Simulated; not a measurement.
Computed with an electronic-structure code.

Basis-set series for CH3FGeO (`[F][GeH]1[CH2][O]1`). The species carries charge 0 and has multiplicity 1. Geometry: relaxed with PBE0-D4/def2-TZVP.

```tsv
functional	basis	functions	energy (Eh)	HOMO (eV)	LUMO (eV)
PBE0-D4	def2-SVP	89	-2291.05053	-7.55	-0.83
PBE0-D4	def2-QZVPP	350	-2291.63837	-7.67	-1.05
ωB97M-V	def2-SVP	89	-2291.34539	-9.73	1.16
ωB97M-V	def2-QZVPP	350	-2291.93721	-9.87	0.74
```

(1) Give the rows for def2-TZVPP. (Best estimate.)

Results:

(1) The calculation gave: 
```tsv
functional	basis	functions	energy (Eh)	HOMO (eV)	LUMO (eV)
PBE0-D4	def2-TZVPP	183	-2291.58045	-7.63	-0.95
ωB97M-V	def2-TZVPP	183	-2291.88121	-9.83	0.98
```

Positive LUMOs are unbound and depend on the basis. Scalar relativity is left out up to krypton.

Wall-clock time of a run on this molecule: PBE0-D4/def2-TZVP vibrational analysis, 1.8 min. It ran on 2 threads of Arm Neoverse V1. Shared host; development build.
